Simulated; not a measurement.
Results of a calculation; reference values are marked as such.
Species: Pb. Configuration: [Hg] 6p2 (the NIST ground configuration).

Level of theory: scalar-relativistic Kohn-Sham, revPBE, spin-polarised, spherical densities, finite nucleus; open shells are filled with parallel spins first (spin-orbit coupling, left out, can overturn this in heavy ions); Fermi nuclear charge, rms radius 5.5012 fm (a radial shooting solver on a logarithmic mesh with Libxc functionals).

Energy parts (eV):
total: -568078.34
kinetic: 641616.52
electron-nucleus: -1417949.72
Hartree: 218779.09
exchange-correlation: -10524.23

Orbitals (lengths in bohr, moments of r in powers of bohr; r(max) is where P^2 peaks):
| orbital | occ. | eigenvalue (eV) | <1/r> | r(max) | <r^4> |
|---|---|---|---|---|---|
| 1s up | 1 | -88075.83 | 101.3 | 0.009846 | 3.537e-07 |
| 1s down | 1 | -88075.81 | 101.3 | 0.009846 | 3.537e-07 |
| 2s up | 1 | -15754.74 | 23.79 | 0.05716 | 0.00005104 |
| 2s down | 1 | -15754.73 | 23.79 | 0.05716 | 0.00005104 |
| 2p up | 3 | -13519.09 | 20.91 | 0.04761 | 0.00004235 |
| 2p down | 3 | -13519.08 | 20.91 | 0.04761 | 0.00004235 |
| 3s up | 1 | -3781.954 | 8.818 | 0.1612 | 0.001830 |
| 3s down | 1 | -3781.945 | 8.818 | 0.1612 | 0.001830 |
| 3p up | 3 | -3140.520 | 7.979 | 0.1613 | 0.002043 |
| 3p down | 3 | -3140.509 | 7.979 | 0.1613 | 0.002043 |
| 3d up | 5 | -2484.912 | 7.488 | 0.1314 | 0.001568 |
| 3d down | 5 | -2484.904 | 7.488 | 0.1314 | 0.001568 |
| 4s up | 1 | -856.1051 | 3.797 | 0.3623 | 0.03996 |
| 4s down | 1 | -856.0904 | 3.797 | 0.3623 | 0.03996 |
| 4p up | 3 | -645.7948 | 3.414 | 0.3824 | 0.05369 |
| 4p down | 3 | -645.7786 | 3.414 | 0.3824 | 0.05369 |
| 4d up | 5 | -401.9247 | 3.069 | 0.3884 | 0.07223 |
| 4d down | 5 | -401.9061 | 3.069 | 0.3884 | 0.07222 |
| 5s up | 1 | -143.8379 | 1.596 | 0.7891 | 0.9600 |
| 5s down | 1 | -143.7992 | 1.596 | 0.7892 | 0.9597 |
| 4f up | 7 | -132.6891 | 2.675 | 0.3499 | 0.1191 |
| 4f down | 7 | -132.6671 | 2.675 | 0.3499 | 0.1190 |
| 5p up | 3 | -85.6581 | 1.365 | 0.8820 | 1.732 |
| 5p down | 3 | -85.6256 | 1.365 | 0.8821 | 1.724 |
| 5d up | 5 | -21.0792 | 1.004 | 1.072 | 7.113 |
| 5d down | 5 | -20.8953 | 1.011 | 1.071 | 6.717 |
| 6s up | 1 | -12.3206 | 0.5484 | 1.979 | 59.75 |
| 6s down | 1 | -11.2392 | 0.5585 | 1.949 | 57.67 |
| 6p up | 2 | -3.8982 | 0.3796 | 2.669 | 294.3 |
| 6p down | 0 | -2.6183 | 0.3736 | 2.642 | 347.4 |

The highest occupied level is 6p up at -3.898 eV. For comparison, the ionisation energy in NIST's Atomic Spectra Database is 7.417 eV (measured). In exact Kohn-Sham theory the highest level is minus the ionisation energy, but local and semilocal functionals leave it too shallow, through self-interaction and a potential that decays too fast; potentials with the right tail come closer. Spin moment in Bohr magnetons: 2. The density falls to 0.001 e/bohr^3 at r = 4.74 bohr.

Cost: the calculation behind this took 0.39 s (wall time) on one thread of Arm Neoverse N1. The host was shared, so the time is rough.
